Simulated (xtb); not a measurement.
CCl3 (SMILES Cl[C-](Cl)Cl), charge -1, singlet, geometry from GFN2-xTB. Base run: GFN2-xTB (xtb).

Geometry (Å):
```xyz
4

C     -0.0111    -0.0101     0.6582
Cl     0.0008     1.6683    -0.0520
Cl     1.4453    -0.8323    -0.0658
Cl    -1.4422    -0.8325    -0.1145
```
Charge -1, spin multiplicity 1.
All else is at xtb's defaults.
Base energy -15.99680 Eh.

Each row names what was changed in the base input (with any setting that the change needs).

| change | ΔE vs base (kJ/mol) | HOMO-LUMO gap (eV) | G_solv (kcal/mol) | SCF cycles |
|---|---|---|---|---|
| base | 0.00 | 4.89 | - | 13 |
| alpb = ch2cl2 | -203.3 | 4.89 | -48.61 | 13 |
| etemp = 1000 | 0.00 | 4.89 | - | 13 |
| alpb = dmso | -204.5 | 4.89 | -48.93 | 13 |
| alpb = methanol | -215.6 | 4.89 | -51.56 | 13 |

ALPB and GBSA are two models with their own fitted parameters for each solvent, which aren't always the measured dielectric constant.
